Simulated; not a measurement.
Calculated with an electronic-structure code (gas phase, PBE0-D4/def2-TZVP geometries, no zero-point term in ΔE). CCSD(T)/CBS adds triple-zeta CCSD(T) − MP2 to the extrapolated MP2 energy (def2 sets, frozen cores). Functionals use def2-TZVPP. Each species was taken in one conformer, which may not be the lowest.

`CB[SiH2]C` + `NC[NH][AlH2]` → `C[SiH2]B[NH][AlH2]` + `CCN`  (formal exchange of groups at a B–C bond)

| level | ΔE (kcal/mol) |
| --- | --- |
| PBE0-D4 | -31.4 |
| ωB97X-V | -31.2 |
| ωB97M-V | -31.9 |
| B2PLYP | -31.9 |
| PBE | -30.4 |
| HF/def2-QZVPP | -31.1 |
| SCS-MP2/def2-QZVPP | -32.5 |
| CCSD/CBS(def2) | -32.0 |

(1) What does CCSD(T)/CBS give? (An estimate is asked.)

Largest T1 diagnostic among the species: 0.012.

Results:

(1) Computed: -32.3 kcal/mol. The listed levels differ from it by 0.9, 1.1, 0.4, 0.4, 1.9, 1.2, -0.2, 0.3 kcal/mol.

In def2-TZVPP, CCSD(T) changes the Hartree–Fock value by −1.2 kcal/mol (the triples alone add −0.3 kcal/mol) and MP2 changes it by −1.8 kcal/mol.

CCSD(T)/CBS has its own doubt, a few kJ/mol and more with outer-core shells, so smaller differences from it don't rank the levels.

Wall times of runs on species here (10 to 14 atoms): PBE0-D4/def2-TZVPP single point (4 runs), 1.2 to 4.2 s each; CCSD(T)/def2-TZVPP single point (4 runs), 19 s to 13 min each. They ran on 2 to 4 threads of Arm Neoverse V1 or Arm Neoverse V2 (where recorded). Some hosts were shared, and the program was a development build.
